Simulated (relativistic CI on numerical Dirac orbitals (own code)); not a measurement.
## Calculated levels, Rg X

Calculated at this level of theory: Dirac-Coulomb-Breit CI, separate exchange-only KLI orbitals for each configuration, QED by a radiative potential, unscaled Slater integrals (own radial code, finite nucleus).

Configurations in the expansion (outside the closed core [Xe] 4f14 5d10): 5f14 6s2 6p6 6d2, 5f14 6s2 6p6 6d 7s, 5f14 6s2 6p6 7s2, 5f14 6s2 6p6 6d 6f, 5f14 6s2 6p6 6d 7p, 5f14 6s2 6p6 7s 7p, 5f14 6s2 6p5 6d3, 5f14 6s2 6p6 6f2, 5f14 6s2 6p6 6f 7s, 5f14 6s2 6p6 6d 6g, 5f14 6s2 6p6 7p2, 5f14 6s2 6p6 6d 7d, 5f14 6s2 6p6 5g 7s, 5f14 6s2 6p6 6d 8s, 5f14 6s2 6p6 5g2, 5f14 6s2 6p6 6f 7p, 5f14 6s2 6p5 6d2 6f, 5f14 6s2 6p6 6d 5g, 5f14 6s2 6p6 6d 8p, 5f13 6s2 6p6 6d3, 5f14 6s2 6p6 6g 7s, 5f14 6s2 6p6 5g 7p, 5f14 6s2 6p6 6g2, 5f14 6s2 6p6 6d 7f, 5f14 6s2 6p5 6d2 7s, 5f14 6s 6p6 6d3, 5f13 6s2 6p6 6d2 5g, 5f14 6s2 6p6 6d 9s, 5f13 6s2 6p6 6d2 7s, 5f14 6s2 6p6 5g 6f. Double excitations out of closed p, d and f shells are left out; levels of such configurations are missing from the list, as are those of other unlisted configurations, and high levels can miss mixing partners. These lack a partner that the ground configuration has and come out too high: 5f14 6s2 6p5 6d2 6f, 5f14 6s2 6p5 6d2 7s, 5f13 6s2 6p6 6d2 5g, 5f13 6s2 6p6 6d2 7s.

The lowest level is 5f14 6s2 6p6 6d2 3F_2, with 78 % of that term; Hund's rules for 5f14 6s2 6p6 6d2 give 3F with J = 2, in agreement.

| No. | Configuration | Term | J | E (cm⁻¹) | % | Landé g |
| --- | --- | --- | --- | --- | --- | --- |
| 1 | 5f14 6s2 6p6 6d2 | 3F | 2 | 0 | 78 | 0.749 |
| 2 | 5f14 6s2 6p6 6d2 | 3P | 0 | 21334 | 79 |  |
| 3 | 5f14 6s2 6p6 6d2 | 3F | 3 | 31367 | 99 | 1.083 |
| 4 | 5f14 6s2 6p6 6d2 | 3P | 2 | 41472 | 45 | 1.170 |
| 5 | 5f14 6s2 6p6 6d2 | 1G | 4 | 43925 | 54 | 1.113 |
| 6 | 5f14 6s2 6p6 6d2 | 3P | 1 | 45520 | 99 | 1.500 |
| 7 | 5f14 6s2 6p6 6d2 | 3F | 4 | 71754 | 54 | 1.137 |
| 8 | 5f14 6s2 6p6 6d2 | 3P | 2 | 77686 | 52 | 1.246 |
| 9 | 5f14 6s2 6p6 6d2 | 1S | 0 | 104938 | 78 |  |
| 10 | 5f14 6s2 6p6 6d 7s | 3D | 1 | 143429 | 100 | 0.498 |
| 11 | 5f14 6s2 6p6 6d 7s | 3D | 2 | 147513 | 76 | 1.126 |
| 12 | 5f14 6s2 6p6 6d 7s | 3D | 3 | 178132 | 100 | 1.333 |
| 13 | 5f14 6s2 6p6 6d 7s | 1D | 2 | 188422 | 75 | 1.040 |
| 14 | 5f14 6s2 6p6 6d 7p | 3F° | 2 | 244888 | 72 | 0.770 |
| 15 | 5f14 6s2 6p6 6d 7p | 3D° | 1 | 252594 | 55 | 0.797 |
| 16 | 5f14 6s2 6p6 6d 7p | 3P° | 2 | 284343 | 41 | 1.267 |
| 17 | 5f14 6s2 6p6 6d 7p | 3F° | 3 | 286505 | 47 | 1.120 |
| 18 | 5f14 6s2 6p6 7s2 | 1S | 0 | 293172 | 98 |  |
| 19 | 5f14 6s2 6p6 6d 7p | 3D° | 2 | 344657 | 47 | 1.041 |
| 20 | 5f14 6s2 6p6 6d 7p | 3P° | 1 | 350071 | 51 | 1.074 |
| 21 | 5f14 6s2 6p6 6d 7p | 3F° | 3 | 350097 | 50 | 1.088 |
| 22 | 5f14 6s2 6p6 6d 7p | 3P° | 0 | 354116 | 97 |  |
| 23 | 6p5 6d3(4F) | 5F° | 2 | 379915 | 26 | 1.138 |
| 24 | 5f14 6s2 6p6 7s 7p | 3P° | 0 | 380073 | 95 |  |
| 25 | 6p5 6d3(4F) | 5D° | 1 | 383044 | 40 | 1.024 |
| 26 | 5f14 6s2 6p6 6d 7p | 3D° | 3 | 383159 | 61 | 1.207 |
| 27 | 5f14 6s2 6p6 6d 7p | 3F° | 4 | 383334 | 99 | 1.250 |
| 28 | 5f14 6s2 6p6 6d 7p | 3P° | 2 | 383371 | 49 | 1.252 |
| 29 | 5f14 6s2 6p6 7s 7p | 3P° | 1 | 386389 | 37 | 1.288 |
| 30 | 6p5 6d3(4F) | 5D° | 0 | 388404 | 73 |  |

Energies count from the lowest computed level; ° marks odd parity. Percentages are summed over parent terms; the parents shown are those of the largest component, closed shells are left out there.

The mean weight of the leading LS term, summed over parents, in these 30 levels is 68 %, and that of the leading jj configuration (from the same eigenvectors) 94 %, so jj coupling describes them better and the LS labels are nominal.

At this charge energies of transitions that change n are usually good to better than 1 %, and those within a shell (Δn = 0) to a few per cent. Terms inside the open d or f shell come out 10 to 20 % too wide with unscaled integrals. Levels and lines within the n = 5 or 6 shells can be off by up to 10 % or somewhat more, and those that change n by about 2 %, since core polarisation is missing.

LS names give the leading component of a level, which can be under half, so a name can repeat, a term be missing and a line seem to break the LS rules.

The run behind this took 8.8 s of wall time on one thread of AMD EPYC 7R43 (Zen 3). The host was shared with other jobs, which can slow a run.
